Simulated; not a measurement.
# Nudged elastic band run: BrCl₂GaH₂

input.yaml

```yaml
crystal:
  periodic: [false, false, false]
  atoms:
    - { symbol: Ga, position_ang: [0.004069, 0.223313, 0.011446] }
    - { symbol: H, position_ang: [0.001324, 0.801236, 1.464654] }
    - { symbol: Cl, position_ang: [1.823319, 0.118538, -1.162814] }
    - { symbol: Cl, position_ang: [-1.82564, 0.032037, -1.135321] }
    - { symbol: Br, position_ang: [0.076661, -2.558291, 0.992541] }
    - { symbol: H, position_ang: [0.076467, -2.160533, 2.375495] }
basis:
  gaussian: { orbitals: def2-SVP }
hamiltonian:
  xc: pbe
neb:
  order_check: false
  images: 7
  f_tol: 0.03
  max_iterations: 60
  final_atoms:
    - { symbol: Ga, position_ang: [0.0260073, -0.81488992, -0.40903634] }
    - { symbol: H, position_ang: [0.00966041, 0.31238013, 2.08889819] }
    - { symbol: Cl, position_ang: [1.84542186, 0.24168659, -0.83211541] }
    - { symbol: Cl, position_ang: [-1.8451241, 0.16014286, -0.8014158] }
    - { symbol: Br, position_ang: [0.08012792, -3.00365138, 0.24396125] }
    - { symbol: H, position_ang: [0.0401066, -0.43936827, 2.25570911] }
  initial_path:
    images:
      - { positions_ang: [[0.004069, 0.223313, 0.011446], [0.001324, 0.801236, 1.464654], [1.823319, 0.118538, -1.162814], [-1.82564, 0.032037, -1.135321], [0.076661, -2.558291, 0.992541], [0.076467, -2.160533, 2.375495]] }
      - { positions_ang: [[0.00222092, 0.16943523, 0.01140912], [0.00154909, 0.59382265, 1.5812277], [1.85079429, 0.09788436, -1.15060337], [-1.85581479, 0.02951182, -1.12724666], [0.0879987, -2.56526634, 0.94936822], [0.0694518, -1.86908772, 2.28184599]] }
      - { positions_ang: [[0.00037283, 0.11555746, 0.01137224], [0.00177418, 0.3864093, 1.6978014], [1.87826958, 0.07723072, -1.13839274], [-1.88598958, 0.02698664, -1.11917231], [0.09933639, -2.57224169, 0.90619544], [0.06243659, -1.57764245, 2.18819697]] }
      - { positions_ang: [[-0.00147525, 0.0616797, 0.01133536], [0.00199928, 0.17899595, 1.8143751], [1.90574488, 0.05657709, -1.12618211], [-1.91616438, 0.02446146, -1.11109797], [0.11067409, -2.57921703, 0.86302265], [0.05542139, -1.28619717, 2.09454796]] }
      - { positions_ang: [[-0.00332334, 0.00780193, 0.01129848], [0.00222437, -0.0284174, 1.9309488], [1.93322017, 0.03592345, -1.11397148], [-1.94633917, 0.02193629, -1.10302362], [0.12201178, -2.58619237, 0.81984987], [0.04840618, -0.99475189, 2.00089895]] }
      - { positions_ang: [[0.00400932, -0.19787104, -0.09378523], [0.00408338, 0.05678198, 1.97043615], [1.91127059, 0.08736423, -1.04350746], [-1.9210354, 0.05648793, -1.02762167], [0.11154082, -2.69055712, 0.67587772], [0.04633129, -0.85590599, 2.06460149]] }
      - { positions_ang: [[0.01134198, -0.403544, -0.19886893], [0.00594239, 0.14198137, 2.0099235], [1.88932102, 0.13880502, -0.97304344], [-1.89573163, 0.09103957, -0.95221971], [0.10106985, -2.79492188, 0.53190556], [0.04425639, -0.71706008, 2.12830403]] }
      - { positions_ang: [[0.01867464, -0.60921696, -0.30395264], [0.0078014, 0.22718075, 2.04941084], [1.86737144, 0.1902458, -0.90257942], [-1.87042787, 0.12559122, -0.87681776], [0.09059889, -2.89928663, 0.3879334], [0.04218149, -0.57821418, 2.19200657]] }
      - { positions_ang: [[0.0260073, -0.81488992, -0.40903634], [0.00966041, 0.31238013, 2.08889819], [1.84542186, 0.24168659, -0.83211541], [-1.8451241, 0.16014286, -0.8014158], [0.08012792, -3.00365138, 0.24396125], [0.0401066, -0.43936827, 2.25570911]] }
```

Launched with:

```bash
$ dft run input.yaml --threads 4 --pin off --max-ram 5120MiB --backend cpu --events-out ev --progress --plain --runs-dir out
```

Output, in part (warnings, iteration lines, the closing report on the highest movable image, with atoms numbered from 0):

```
NEB end point (image 0): max|allowed force component| = 7.440e-4 eV/Å (the criterion of neb.relax_end_points is 1.000e-2)
NEB end point (image 8): max|allowed force component| = 9.441e-3 eV/Å (the criterion of neb.relax_end_points is 1.000e-2)
NEB iter   1: max|band force component| = 2.440e0 eV/Å  barrier→ = 1.1010 eV  barrier← = 1.8205 eV  Δτ_max = 0.2000 Å  (227 SCF iters)
NEB iter   2: max|band force component| = 1.074e0 eV/Å  barrier→ = 0.5424 eV  barrier← = 1.2618 eV  Δτ_max = 0.1841 Å  (208 SCF iters)
NEB iter   3: max|band force component| = 1.682e0 eV/Å  barrier→ = 0.4841 eV  barrier← = 1.2035 eV  Δτ_max = 0.0915 Å  (192 SCF iters)
NEB iter   4: max|band force component| = 2.406e-1 eV/Å  barrier→ = 0.4310 eV  barrier← = 1.1505 eV  CI = image 4  Δτ_max = 0.0357 Å  (182 SCF iters)
NEB iter   5: max|band force component| = 8.563e-2 eV/Å  barrier→ = 0.4267 eV  barrier← = 1.1461 eV  CI = image 4  Δτ_max = 0.0198 Å  (177 SCF iters)
NEB iter   6: max|band force component| = 4.260e-2 eV/Å  barrier→ = 0.4260 eV  barrier← = 1.1454 eV  CI = image 4  Δτ_max = 0.0038 Å  (159 SCF iters)
NEB iter   7: max|band force component| = 1.092e-2 eV/Å  barrier→ = 0.4259 eV  barrier← = 1.1454 eV  CI = image 4  Δτ_max = 0.0000 Å  (308 SCF iters)
Total energy: -147452.94251638 eV, -5418.7956902829 hartree
Atom 0 at     0.014780    -0.220015     0.001985 Å, force    -0.000843     0.002820    -0.004680 eV/Å
Atom 1 at     0.020677     0.070237     1.664707 Å, force     0.000680    -0.000969     0.001116 eV/Å
Atom 2 at     1.884692     0.198729    -0.973968 Å, force    -0.002004    -0.000799     0.002053 eV/Å
Atom 3 at    -1.886496     0.117034    -0.944651 Å, force     0.002399    -0.001228     0.001703 eV/Å
Atom 4 at     0.075507    -2.614379     1.055307 Å, force    -0.000296    -0.000811     0.000479 eV/Å
Atom 5 at     0.047040    -1.095307     1.742620 Å, force     0.000064     0.000987    -0.000672 eV/Å
Dipole moment:     0.003580    -0.038294     0.344208 e Å
```

The run converged. A vibrational analysis at the climbing image gives one clearly imaginary mode, 690i cm⁻¹: a first-order saddle point. The orbitals stay closed-shell, which can raise the energy where a bond breaks towards radicals; this wasn't checked here.

Final band (atoms are numbered from 1 in the order of the input):

| image | path coordinate (Å) | energy (kJ/mol) | Ga1–H2 (Å) | Br5–H6 (Å) | Ga1–Br5 (Å) |
| --- | --- | --- | --- | --- | --- |
| 0 | 0.00 | 0.0 | 1.56 | 1.44 | 2.95 |
| 1 | 0.40 | 2.5 | 1.57 | 1.44 | 2.94 |
| 2 | 0.80 | 9.9 | 1.57 | 1.44 | 2.95 |
| 3 | 1.21 | 22.7 | 1.59 | 1.48 | 2.85 |
| 4 | 1.61 | 41.1 | 1.69 | 1.67 | 2.62 |
| 5 | 2.01 | 0.5 | 1.89 | 2.03 | 2.44 |
| 6 | 2.41 | -49.4 | 2.18 | 2.41 | 2.33 |
| 7 | 2.81 | -66.7 | 2.45 | 2.83 | 2.29 |
| 8 | 3.21 | -69.4 | 2.74 | 3.26 | 2.28 |

Run time: 28 s on 4 threads of Intel(R) Xeon(R) 6975P-C (Granite Rapids) (shared host), peak memory 0.19 GiB.
